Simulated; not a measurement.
Isoelectronic series with 44 electrons, each ion in its NIST ground configuration. All-electron calculation, Dirac Kohn-Sham, PBEsol, spin-unpolarised, spherical densities, finite nucleus; open shells fill j = l - 1/2 first; Fermi nuclear charge, rms radius of each element as measured or else 0.836 A^(1/3) + 0.57 fm. Program: a radial shooting solver on a logarithmic mesh with Libxc functionals. Total energies (hartree) and orbital eigenvalues (hartree) (* marks an orbital that is empty in some or all of the ions):

ion,configuration,E (hartree),5s1/2*,4d5/2,4d3/2,4p3/2
Ru,[Kr] 4d7 5s1,-4529.15934,-0.15650,-0.18544,-0.19725,-1.66197
Te8+,[Kr] 4d8,-6775.63006,-3.99590,-5.79584,-5.85829,-8.47611
Nd16+,[Kr] 4d8,-9539.2930,-11.03112,-16.13844,-16.31545,-20.12219
Er24+,[Kr] 4d8,-12847.2754,-21.03112,-30.66143,-31.05100,-36.05123
Os32+,[Kr] 4d8,-16737.8942,-34.07265,-49.27950,-50.02323,-56.23388
U48+,[Kr] 4d8,-26492.7633,-70.03506,-98.73831,-100.8373,-109.5553
Fm56+,[Kr] 4d8,-32528.8168,-93.56799,-129.5929,-132.8305,-142.8600
Hs64+,[Kr] 4d8,-39515.6792,-121.4310,-164.5522,-169.3472,-180.7349

Estimate the row of Po40+ ([Kr] 4d8).

Answer. E (hartree) -21262.9393; 5s1/2* -50.32376; 4d5/2 -71.97120; 4d3/2 -73.26367; 4p3/2 -80.71100.

Run times: 9 timed runs behind this took 0.1 to 0.12 s of wall time each (median 0.11 s), on one thread (processor not recorded).
